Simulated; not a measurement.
Harmonic frequencies (cm⁻¹) at PBE0-D4/def2-TZVP from the program: 58, 68, 68, 75, 76, 83, 129, 129, 143, 423, 423, 582, 666, 722, 722, 734, 736, 736, 746, 885, 885, 951, 952, 952, 954, 955, 957, 959, 959, 988, 1135, 1407, 1407, 2237, 2237, 2237, 2239, 2239, 2241, 2253, 2253, 2254.

Each molecule was computed in one conformer, which needn't be the lowest.

(1) Which molecule is it?
A. `[SiH3]OB(O[SiH3])O[SiH3]`
B. `CCB(O)Br`
C. `CCB(Cl)Cl`
D. `COB(N)N`

Answers

(1) A.

Wall-clock times of runs on species here: PBE0-D4/def2-TZVP vibrational analysis (4 runs), 1.8 to 2.5 min each. They ran on 2 to 4 threads of various AMD EPYC and Arm Neoverse processors, plus one NVIDIA H100 GPU for one of the runs. Shared hosts and GPUs; development build.
